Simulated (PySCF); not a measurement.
Results of a calculation; reference values are marked as such.
# SiGe2H7NClO

SiGe2H7NClO is a small molecule (built as: Ge site whose three back bonds go to OSiH3, GeH3, Cl; end group NH), neutral, doublet. The structure, one conformer, was relaxed in the gas phase by PBE0-D3(BJ)/def2-SVP. No frequency run checks that it is a minimum.

SMILES: [NH][Ge]([Cl])([GeH3])[O][SiH3]

```csv
atom,x (Å),y (Å),z (Å)
Ge1,0.088,-0.680,0.518
O2,-0.134,1.062,0.286
Si3,0.847,2.348,-0.122
Ge4,-1.245,-1.931,-1.063
Cl5,2.198,-1.070,0.177
N6,-0.216,-1.156,2.282
H7,1.480,2.134,-1.458
H8,-0.020,3.559,-0.174
H9,1.918,2.550,0.899
H10,-0.944,-3.425,-0.883
H11,-0.840,-1.465,-2.469
H12,-2.733,-1.647,-0.813
H13,-0.390,-0.295,2.826
```

EPR values by unrestricted B3LYP, IGLO-III on Cl N O Si, def2-TZVP-core on Ge, pcH-1 on H (-core: s and p functions uncontracted, three tight s functions added).

Task: Predict g and the largest hyperfine couplings. Where does the spin sit?

Result: g = 1.9986, 2.0035, 2.0077. The spin sits on N6 (101 %, bonded to 1 Ge + 1 H) by Mulliken populations.
```tsv
atom	isotope	isotropic (MHz)	dipolar, principal values (MHz)
N6	14N	26.7	-42.0, -40.4, 82.4
H13	1H	-56.9	-50.8, -8.5, 59.3
Cl5	35Cl	7.5	-8.3, -8.0, 16.3
Ge1	73Ge	15.4	-1.1, 0.2, 0.9
H11	1H	9.6	-0.8, -0.5, 1.3
Ge4	73Ge	-5.0	-1.9, 0.9, 1.0
```

Task: How do the isotropic couplings move with BHandHLYP?

Result: N6 26.7 to 36.2 MHz, H13 -56.9 to -65.9 MHz, Cl5 7.5 to 7.8 MHz, Ge1 15.4 to 18.9 MHz.

Hyperfine couplings lack scalar relativity, which matters from Cu on.

The 2 runs behind this took 10 min in all, one thread each of Intel Xeon 6975P-C on a shared host, launched as `OMP_NUM_THREADS=1 python cluster_run.py task.json out`.
